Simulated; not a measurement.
Reaction (ligand exchange at a Zn–C bond): `C[S][Zn][CH](C)C` + HBr → `C[S][Zn][Br]` + `CCC`

Gas-phase electronic energies from the program, PBE0-D4/def2-TZVP geometries. CCSD(T)/CBS is the MP2 limit (def2-TZVPP, def2-QZVPP) plus CCSD(T) − MP2 in def2-TZVPP, frozen cores. Functionals use def2-TZVPP. B3LYP here is the variant with VWN-RPA as its local correlation; programs differ in this. HSE06 is defined as in plane-wave codes. For Br outer-core shells are correlated without core-valence functions, which leaves a few kJ/mol of doubt a bond. Scalar relativity is left out up to krypton. One conformer a species, not always the lowest.

`C[S][Zn][CH](C)C`:

```xyz
16

C     1.887   -2.871   -0.729
S     0.133   -2.825   -1.228
Zn   -0.473   -0.830   -0.599
C    -1.047    0.965   -0.048
C    -1.460    1.018    1.419
C     0.006    2.025   -0.361
H     2.004   -2.765    0.349
H     2.269   -3.850   -1.020
H     2.474   -2.109   -1.240
H    -1.933    1.175   -0.661
H    -0.622    0.795    2.086
H    -2.261    0.313    1.654
H    -1.819    2.021    1.687
H     0.270    2.052   -1.422
H    -0.356    3.025   -0.089
H     0.929    1.860    0.202
```

HBr:

Z-matrix (Å, degrees):
```
Br
H 1 1.420
```

`C[S][Zn][Br]`:

Cartesian coordinates in Å:
```
C 0.634 1.041 -0.010
S 1.140 -0.706 0.137
Zn -0.753 -1.733 0.041
Br -2.710 -2.813 -0.057
H 0.144 1.241 -0.961
H -0.009 1.347 0.814
H 1.554 1.624 0.035
```

`CCC`:

Z-matrix (Å, degrees):
```
C
C 1 1.519
H 1 1.094 2 111.1
H 1 1.094 2 111.1 3 119.5
H 1 1.093 2 111.7 3 -120.3
C 2 1.519 1 112.7 3 -59.7
H 2 1.095 1 109.5 3 178.2
H 2 1.095 1 109.5 3 62.4
H 6 1.094 2 111.0 1 59.7
H 6 1.093 2 111.7 1 -180.0
H 6 1.094 2 111.1 1 -59.7
```

```
             level  ΔE (kcal/mol)  difference from CCSD(T)/CBS
       LDA (SPW92)          -39.6                          6.0
            PBE-D4          -41.2                          4.4
         revPBE-D4          -40.6                          5.0
           BLYP-D4          -41.2                          4.4
         r2SCAN-D4          -44.4                          1.2
            B97M-V          -44.9                          0.7
           PBE0-D4          -44.7                          0.9
          B3LYP-D4          -44.3                          1.3
        r2SCANh-D4          -45.4                          0.2
        r2SCAN0-D4          -46.9                         -1.3
          BHLYP-D4          -48.7                         -3.1
      CAM-B3LYP-D4          -45.0                          0.6
           ωB97X-V          -45.4                          0.2
           ωB97M-V          -44.7                          0.9
            B2PLYP          -45.1                          0.5
          PBE-QIDH          -46.2                         -0.6
            revPBE          -42.9                          2.7
              BLYP          -43.1                          2.5
            r2SCAN          -44.8                          0.8
              PBE0          -45.6                          0.0
             B3LYP          -45.7                         -0.1
           r2SCANh          -45.8                         -0.2
           r2SCAN0          -47.3                         -1.7
             HSE06          -45.6                          0.0
         CAM-B3LYP          -45.9                         -0.3
           LC-ωPBE          -45.2                          0.4
RPA@PBE/def2-TZVPP          -40.3                          5.3
       HF/def2-SVP          -54.7                         -9.1
      MP2/def2-SVP          -44.3                          1.3
     CCSD/def2-SVP          -45.4                          0.2
  CCSD(T)/def2-SVP          -44.0                          1.6
     HF/def2-TZVPP          -56.6                        -11.0
    MP2/def2-TZVPP          -42.5                          3.1
SCS-MP2/def2-TZVPP          -43.8                          1.8
   CCSD/def2-TZVPP          -44.8                          0.8
    MP2/def2-QZVPP          -44.1                          1.5
SCS-MP2/def2-QZVPP          -45.4                          0.2
      HF/CBS(def2)          -57.2                        -11.6
     MP2/CBS(def2)          -45.0                          0.6
    CCSD/CBS(def2)          -47.4                         -1.8
       CCSD(T)/CBS          -45.6                            0
```

Largest T1 diagnostic among the species: 0.013.

In def2-TZVPP, CCSD(T) changes the Hartree–Fock value by +13.5 kcal/mol (the triples alone add +1.8 kcal/mol) and MP2 by +14.1 kcal/mol. Leaving LDA and LC-ωPBE aside and taking each functional with its dispersion term where it has one, the values spread over 8.1 kcal/mol, from BHLYP-D4 to revPBE-D4. LDA lies +2.5 kcal/mol from PBE without D4.

Wall times of runs on species here (2 to 16 atoms): CCSD(T)/def2-SVP single point (2 runs), 0.45 to 2.2 s each on 2 threads; PBE-D4/def2-TZVPP single point (4 runs), 0.55 to 3 s each on 2 to 4 threads, plus one NVIDIA H100 GPU for one of the runs; r2SCANh-D4/def2-TZVPP single point (4 runs), 0.85 to 4.5 s each on 2 to 4 threads, plus one NVIDIA H100 GPU for one of the runs; r2SCAN0-D4/def2-TZVPP single point (4 runs), 0.9 to 4 s each on 2 to 4 threads, plus one NVIDIA H100 GPU for one of the runs; CCSD(T)/def2-QZVPP single point, 6.5 s on 2 threads; PBE0-D4/def2-TZVP vibrational analysis (4 runs), 3.5 s to 2.2 min each on 2 to 4 threads, plus one NVIDIA H100 GPU for one of the runs. They ran on AMD EPYC 7R13 or Intel Xeon Platinum 8581C (where recorded). Some hosts and some GPUs were shared with other jobs. The program was a development build.
